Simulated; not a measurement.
Compare A (`NC(F)[SiH3]`) with its isomer B (`CN[SiH2]F`).

Gas-phase electronic energies from the program, PBE0-D4/def2-TZVP geometries. CCSD(T)/CBS is the MP2 limit (def2-TZVPP, def2-QZVPP) plus CCSD(T) − MP2 in def2-TZVPP, frozen cores. Functionals use def2-TZVPP. B3LYP here is the variant with VWN-RPA as its local correlation; programs differ in this. One conformer a species, not always the lowest.

Question: Which isomer does CCSD(T)/CBS put lower? Give the gap. (An estimate is asked.)

Answer: Computed: B, by 65.5 kcal/mol.

Question: Give E(B) − E(A) in kcal/mol with HF/def2-TZVPP, B3LYP-D4, PBE-D4, B2PLYP, CCSD(T)/def2-TZVPP, CCSD(T)/def2-SVP, r2SCAN-D4. (An estimate is asked.)

Answer: Computed: HF/def2-TZVPP -67.6, B3LYP-D4 -62.6, PBE-D4 -58.0, B2PLYP -64.7, CCSD(T)/def2-TZVPP -64.5, CCSD(T)/def2-SVP -58.0, r2SCAN-D4 -62.2. None reverses the order clearly.

Question: Does the order hold for the free energy at 298.15 K (harmonic terms from PBE0-D4)? (Estimate.)

Answer: Computed: Yes: G(B) − G(A) = -63.9 kcal/mol, for one conformer each.

Largest T1 diagnostic: 0.012.

Leaving LDA and LC-ωPBE aside and taking each functional with its dispersion term where it has one, the values, not all of them listed here, spread over 8.0 kcal/mol, from BHLYP-D4 to revPBE-D4. From PBE to PBE0 (25 % exact exchange), in def2-TZVPP and without D4, E(B) − E(A) moves by −3.0 kcal/mol.

Wall times of runs on species here (10 atoms): revPBE-D4/def2-TZVPP single point (2 runs), 2.6 s each; BHLYP-D4/def2-TZVPP single point (2 runs), 3.7 s each; B3LYP-D4/def2-TZVPP single point (2 runs), 6 to 7 s each; PBE0-D4/def2-TZVP vibrational analysis (2 runs), 2.5 to 3.2 min each. They ran on 2 threads of AMD EPYC 7R13 or Arm Neoverse V1. The hosts were shared, so the times are rough. The program was a development build.
